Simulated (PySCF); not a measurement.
The vertical singlet excitations below were computed for one of the candidates. The calculation used TDDFT PBE0/def2-SVPD, vertical, gas phase, core orbitals frozen in the response (PySCF). Geometries: GFN2-xTB, one conformer each.

```csv
state,E (eV),f
S1,4.87,0.0083
S2,5.73,0.086
S3,6.22,0.028
S4,6.39,0.295
S5,6.50,0.014
S6,6.73,0.117
S7,6.86,0.062
S8,7.16,0.024
```

Orbital energies (eV): HOMO-3 -9.13, HOMO-2 -8.14, HOMO-1 -7.63, HOMO -6.49, LUMO -0.44, LUMO+1 0.31, LUMO+2 0.81.

Problem. Which structure fits? All have the formula C6H11P.
A. `CCC1=CCCP1`
B. `C=CP(C)C(=C)C`
C. `P(C#C)(CCC)C`

Solution. B. Its S1, at 4.87 eV, is the lowest among the candidates; the nearest of the others has S1 at 5.35 eV. S1 is HOMO→LUMO (94%). Löwdin shares by element: HOMO phosphorus 47%, carbon 36% or more (atoms not listed hold the other 17%); LUMO carbon 72% or more (atoms not listed hold the other 28%). At the same level the other candidates give, for their lowest levels:
- `C#CP(C)CCC`: 5.35 eV (f 0.024); 5.85 eV (f 0.085); 6.52 eV (f 0.020); 6.64 eV (f 0.028); 6.84 eV (f 0.055); T1 4.71 eV; HOMO -6.71, LUMO 0.11 eV
- `CCC1=CCCP1`: 5.58 eV (f 0.054); 6.08 eV (f 0.029); 6.14 eV (f 0.033); 6.54 eV (f 0.107); 6.80 eV (f 0.017); T1 4.04 eV; HOMO -6.54, LUMO 0.11 eV

Shape of the structure used: `[CH2:1]=[CH:2][P:3]([CH3:4])[C:5](=[CH2:6])[CH3:7]`: C1–C2–P3–C4 -145°, C2–P3–C5–C6 122°.
Triplets come from the Tamm–Dancoff approximation.

Timing: 3 timed runs behind this (TDDFT PBE0/def2-SVPD; inputs of 18 atoms) took 35 s to 2.4 min of wall time each, on one thread of Arm Neoverse V2 (where recorded). Some hosts were shared, so the times are rough.
